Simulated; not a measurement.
Consider the formal exchange of groups at the Si–P bond: `C#C[SiH2]P` + `[AlH2][Cl]` → `C#C[SiH2][AlH][Cl]` + PH₃.

Program: an electronic-structure code. Geometries: PBE0-D4/def2-TZVP. ΔE: electronic, gas phase. CCSD(T)/CBS is the MP2 limit (def2-TZVPP, def2-QZVPP) plus CCSD(T) − MP2 in def2-TZVPP, frozen cores. This one scheme is used for every species. Functionals use def2-TZVPP. Each species was taken in one conformer, which may not be the lowest.

Task: Is it downhill or uphill in electronic energy at CCSD(T)/CBS, and by how much? (Best estimate.)

Result: the program gave: Uphill: ΔE = +14.6 kJ/mol.

Task: What do these levels give: r2SCAN-D4, PBE0-D4, r2SCAN0-D4, PBE, BHLYP, MP2/def2-SVP? (Estimate.)

Result: The calculation gave: r2SCAN-D4 13.3, PBE0-D4 9.8, r2SCAN0-D4 14.1, PBE 6.5, BHLYP 13.0, MP2/def2-SVP 14.8 kJ/mol.

Largest T1 diagnostic among the species: 0.014.

At CCSD(T), def2-SVP lies −7.1 kJ/mol from the extrapolated value and def2-TZVPP −2.9 kJ/mol. Leaving LDA and LC-ωPBE aside and taking each functional with its dispersion term where it has one, the values, not all of them listed here, spread over 16.5 kJ/mol, from PBE-D4 to B97M-V. From BLYP to BHLYP (50 % exact exchange), in def2-TZVPP and without D4, ΔE moves by +4.6 kJ/mol.

Wall times of runs on species here (4 to 9 atoms): CCSD(T)/def2-SVP single point (4 runs), 0.2 to 3.1 s each; PBE0-D4/def2-TZVP vibrational analysis (4 runs), 2.9 s to 2.7 min each. They ran on 2 to 4 threads of Arm Neoverse V1 (where recorded). Some hosts were shared, so the times are rough. The program was a development build.
